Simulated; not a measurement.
Isolated molecules relaxed with PBE0-D4/def2-TZVP; ΔE leaves out vibrations. CCSD(T)/CBS adds triple-zeta CCSD(T) − MP2 to the extrapolated MP2 energy (def2 sets, frozen cores). This one scheme is used for every species. Functionals use def2-TZVPP. def2 core potentials past Kr. For I outer-core shells are correlated without core-valence functions, which leaves a few kJ/mol of doubt a bond. Each species was taken in one conformer, which may not be the lowest. Close contacts that the SMILES don't draw, and that count in the energies: I···B 2.66 Å in `BB(C)I`.

`BB(C)[SiH2]F` + HI → `BB(C)I` + `F[SiH3]`  (cleavage of the B–Si bond)

| level | ΔE (kcal/mol) |
| --- | --- |
| PBE0-D4 | -22.5 |
| PBE0 | -22.6 |
| MP2/def2-QZVPP | -28.7 |
| HF/CBS(def2) | -21.8 |

(1) What does CCSD(T)/CBS give? (Best estimate.)

Largest T1 diagnostic among the species: 0.013.

Answers

(1) The calculation gave: -25.1 kcal/mol. The listed levels differ from it by 2.6, 2.5, -3.6, 3.3 kcal/mol.

In def2-TZVPP, CCSD(T) changes the Hartree–Fock value by −2.5 kcal/mol (the triples alone add −1.2 kcal/mol) and MP2 changes it by −6.5 kcal/mol.

CCSD(T)/CBS has its own doubt, a few kJ/mol and more with outer-core shells, so smaller differences from it don't rank the levels.

Wall times of runs on species here (2 to 12 atoms): PBE0-D4/def2-TZVPP single point (4 runs), 0.35 to 2.7 s each; CCSD(T)/def2-TZVPP single point (4 runs), 0.8 s to 2.3 min each. They ran on 2 to 4 threads of Arm Neoverse V1 or Intel Xeon 6975P-C (where recorded). Some hosts were shared, so the times are rough. The program was a development build.
